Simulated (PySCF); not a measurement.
Trends in electronic spectra. Computed, not measured: PySCF 2.14.0, density-fitted response routines, TDDFT wB97X-D/def2-SVPD, vertical, gas phase, core orbitals frozen in the response. Geometries: GFN2-xTB; one conformer of each isolated species. Triplets are in the Tamm–Dancoff approximation. 'Strongest' means the level of largest summed f among the lowest 8 singlets; it needn't be the same kind of state in each.

Question: Rank by computed HOMO energy, highest first.
A. `[H]/N=C\C=C(\C)C(F)=C=O` (C6H6FNO)
B. `CSSC` (C2H6S2)
C. `C=CC#CC(=C)OC` (C7H8O)
D. `CC(=O)/C(=C\C#N)CF` (C6H6FNO)
E. `CC#CC1=COCC1` (C7H8O)
F. `C#CC(=O)[C@H](C)C=C` (C7H8O)
G. `O=C[C@]12C[C@@H]3[C@H](C1)[C@@H]32` (C7H8O)

Answer: E (-7.53 eV), C (-8.14 eV), A (-8.36 eV), B (-8.67 eV), G (-9.26 eV), F (-9.40 eV), D (-10.19 eV).

| SMILES | HOMO (eV) | f (strongest) | T1 (eV) | strongest (eV) | f (S1) | S1 mainly |
| --- | --- | --- | --- | --- | --- | --- |
| CC#CC1=COCC1 | -7.53 | 0.36 | 3.33 | 5.29 | 0.359 | H→L (92%) |
| C=CC#CC(=C)OC | -8.14 | 0.47 | 3.02 | 4.87 | 0.473 | H→L (90%) |
| [H]/N=C\C=C(\C)C(F)=C=O | -8.36 | 0.26 | 2.00 | 6.59 | 0.000 | H→L (91%) |
| CSSC | -8.67 | 0.08 | 4.43 | 6.98 | 0.002 | H→L (89%) |
| O=C[C@]12C[C@@H]3[C@H](C1)[C@@H]32 | -9.26 | 0.14 | 3.72 | 7.93 | 0.000 | H→L (93%) |
| C#CC(=O)[C@H](C)C=C | -9.40 | 0.12 | 3.45 | 7.31 | 0.005 | H→L (70%) |
| CC(=O)/C(=C\C#N)CF | -10.19 | 0.40 | 3.19 | 5.44 | 0.000 | H→L (92%) |

H and L stand for HOMO and LUMO.

- `CC#CC1=COCC1`: Löwdin shares by element: HOMO carbon 53% or more, oxygen 19% (atoms not listed hold the other 28%); LUMO carbon 71% or more (atoms not listed hold the other 29%).
- `C=CC#CC(=C)OC`: Löwdin shares by element: HOMO carbon 66% or more (atoms not listed hold the other 34%); LUMO carbon 64% or more (atoms not listed hold the other 36%).
- `[H]/N=C\C=C(\C)C(F)=C=O`: Löwdin shares by element: HOMO carbon 51% or more, oxygen 12% (atoms not listed hold the other 37%); LUMO carbon 50% or more, oxygen 30%, fluorine 10%.
- `CSSC`: Löwdin shares by element: HOMO sulfur 78%, carbon 16%; LUMO sulfur 87%.
- `O=C[C@]12C[C@@H]3[C@H](C1)[C@@H]32`: S1 has the pattern of n→π* at C=O.
- `C#CC(=O)[C@H](C)C=C`: Löwdin shares by element: HOMO carbon 48% or more, oxygen 29% (atoms not listed hold the other 23%); LUMO carbon 55% or more, oxygen 25% (atoms not listed hold the other 19%).
- `CC(=O)/C(=C\C#N)CF`: Löwdin shares by element: HOMO oxygen 61%, carbon 31% or more; LUMO carbon 55% or more, oxygen 16% (atoms not listed hold the other 29%).

Run times: 7 timed runs behind this (TDDFT wB97X-D/def2-SVPD; inputs of 10 to 16 atoms) took 11 s to 2.2 min of wall time each (median 56 s), on one thread of various Arm Neoverse processors (where recorded). Some hosts were shared with other jobs.
